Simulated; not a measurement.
Reactions of CH9AlSiSn, SMILES `[AlH2][SiH2][CH2][SnH3]`.

Program: an electronic-structure code. Geometries: PBE0-D4/def2-TZVP. ΔE: electronic, gas phase. CBS: MP2 limit from def2 TZ/QZ plus the TZ coupled-cluster correction, frozen cores. This one scheme is used for every species. Functionals use def2-TZVPP. Elements past krypton have def2 core potentials. For Sn outer-core shells are correlated without core-valence functions, which leaves a few kJ/mol of doubt a bond. One conformer a species, not always the lowest. Close contacts that the SMILES don't draw, and that count in the energies: H···Al 1.96 Å in `[AlH2][SiH2][CH2][SnH3]`.

```
                                                                           reaction  B2PLYP (kJ/mol)  ωB97X-V (kJ/mol)  CCSD(T)/CBS(def2) (kJ/mol)
                  `[AlH2][SiH2][CH2][SnH3]` + H₂O → `O[SiH2][AlH2]` + `[CH3][SnH3]`              -69               -59                         -47
                  `[AlH2][SiH2][CH2][SnH3]` + H–F → `F[SiH2][AlH2]` + `[CH3][SnH3]`             -114              -103                         -89
                 `[AlH2][SiH2][CH2][SnH3]` + HCl → `Cl[CH2][SnH3]` + `[AlH2][SiH3]`               84                89                         101
              `[AlH2][SiH2][CH2][SnH3]` + CH₃NH₂ → `CN[SiH2][AlH2]` + `[CH3][SnH3]`              -22               -15                          -7
`[AlH2][SiH2][CH2][SnH3]` + `BB(N)[SiH3]` → `B[B]([SiH3])[SnH3]` + `NC[SiH2][AlH2]`              196               197                         200
`[AlH2][SiH2][CH2][SnH3]` + `O[SiH](F)F` → `F[SiH](F)[AlH2]` + `O[SiH2][CH2][SnH3]`               58                61                          68
                    `[AlH2][SiH2][CH2][SnH3]` + H₂ → `[AlH2][SiH3]` + `[CH3][SnH3]`              -16                -8                           4
```

Largest T1 diagnostic: 0.016, for `B[B]([SiH3])[SnH3]`.

Wall times of runs on species here (2 to 13 atoms): PBE0-D4/def2-TZVPP single point (18 runs), 0.05 to 7.5 s each; wB97X-V/def2-TZVPP single point (18 runs), 0.15 to 17 s each; PBE0-D4/def2-TZVP relaxation (18 runs), 0.15 s to 4.6 min each; CCSD(T)/def2-TZVPP single point (18 runs), 0.1 s to 2.7 min each; PBE0-D4/def2-TZVP vibrational analysis (14 runs), 0.15 s to 4 min each. They ran on 2 to 4 threads of various Arm Neoverse and Intel Xeon processors (where recorded). Some hosts were shared with other jobs. The program was a development build.
